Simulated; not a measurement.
Results of a calculation; reference values are marked as such.
Mc, configuration [Rn] 5f14 6d9.75 7s2 7p3 7d0.25 (fractional occupations, a model configuration).

Level of theory: Dirac Kohn-Sham, PBEsol, spin-unpolarised, spherical densities, point nucleus; open shells fill j = l - 1/2 first (a radial shooting solver on a logarithmic mesh with Libxc functionals).

Energy parts (hartree):
part                        energy
total                  -51211.2108
kinetic                 78298.6253
electron-nucleus      -146766.5219
Hartree                 17992.7868
exchange-correlation     -736.1011

Orbitals (lengths in bohr, moments of r in powers of bohr; <r^-3> diverges for s and p1/2):
| orbital | occ. | eigenvalue (hartree) | <r> | <r^-3> | <r^4> | small-component weight |
|---|---|---|---|---|---|---|
| 1s1/2 | 2 | -7648.831 | 0.009185 | - | 5.052e-08 | 2.25e-01 |
| 2s1/2 | 2 | -1576.707 | 0.03776 | - | 5.938e-06 | 5.60e-02 |
| 2p1/2 | 2 | -1526.737 | 0.02918 | - | 3.093e-06 | 5.61e-02 |
| 2p3/2 | 4 | -1058.088 | 0.04326 | 82160 | 0.00001040 | 4.11e-02 |
| 3s1/2 | 2 | -424.8176 | 0.1009 | - | 0.0002176 | 1.96e-02 |
| 3p1/2 | 2 | -403.1122 | 0.09339 | - | 0.0001765 | 1.96e-02 |
| 3p3/2 | 4 | -289.1067 | 0.1185 | 22630 | 0.0004221 | 1.51e-02 |
| 3d3/2 | 4 | -259.8058 | 0.1008 | 4109 | 0.0002522 | 1.50e-02 |
| 3d5/2 | 6 | -241.2381 | 0.1075 | 2665 | 0.0003117 | 1.41e-02 |
| 4s1/2 | 2 | -123.1135 | 0.2170 | - | 0.004091 | 7.69e-03 |
| 4p1/2 | 2 | -112.9526 | 0.2130 | - | 0.003961 | 7.56e-03 |
| 4p3/2 | 4 | -80.16981 | 0.2585 | 6720 | 0.008339 | 5.84e-03 |
| 4d3/2 | 4 | -65.83304 | 0.2495 | 1200 | 0.007811 | 5.61e-03 |
| 4d5/2 | 6 | -60.76305 | 0.2612 | 748.5 | 0.009274 | 5.27e-03 |
| 4f5/2 | 6 | -41.98309 | 0.2402 | 205.5 | 0.007417 | 4.92e-03 |
| 4f7/2 | 8 | -40.47812 | 0.2456 | 185.0 | 0.008030 | 4.78e-03 |
| 5s1/2 | 2 | -32.97677 | 0.4275 | - | 0.05811 | 2.96e-03 |
| 5p1/2 | 2 | -28.48638 | 0.4346 | - | 0.06354 | 2.83e-03 |
| 5p3/2 | 4 | -18.90181 | 0.5226 | 1958 | 0.1318 | 2.13e-03 |
| 5d3/2 | 4 | -12.79507 | 0.5491 | 319.1 | 0.1698 | 1.88e-03 |
| 5d5/2 | 6 | -11.48150 | 0.5743 | 194.6 | 0.2029 | 1.75e-03 |
| 6s1/2 | 2 | -6.53183 | 0.8591 | - | 0.9389 | 9.25e-04 |
| 6p1/2 | 2 | -4.87803 | 0.9129 | - | 1.229 | 8.19e-04 |
| 5f5/2 | 6 | -4.21372 | 0.6506 | 41.09 | 0.3896 | 1.32e-03 |
| 5f7/2 | 8 | -3.92238 | 0.6659 | 36.36 | 0.4288 | 1.27e-03 |
| 6p3/2 | 4 | -2.73866 | 1.137 | 409.6 | 3.005 | 5.42e-04 |
| 6d3/2 | 4 | -0.90667 | 1.420 | 45.89 | 8.532 | 3.44e-04 |
| 6d5/2 | 5.75 | -0.72525 | 1.524 | 26.12 | 11.62 | 3.00e-04 |
| 7s1/2 | 2 | -0.69979 | 2.051 | - | 33.54 | 1.66e-04 |
| 7p1/2 | 2 | -0.33554 | 2.494 | - | 81.95 | 1.08e-04 |
| 7p3/2 | 1 | -0.14009 | 3.579 | 29.81 | 380.8 | 4.81e-05 |
| 7d3/2 | 0.25 | -0.01000 | 21.53 | 0.01105 | 370400 | 4.37e-07 |

The highest occupied level is 7d3/2 at -0.272 eV. The density falls to 0.001 e/bohr^3 at r = 4.60 bohr.

Empty levels of this run are not shown, since the potential may be unsettled where no density lies.

Timing: the run behind this took 0.65 s of wall time on one thread (processor not recorded).
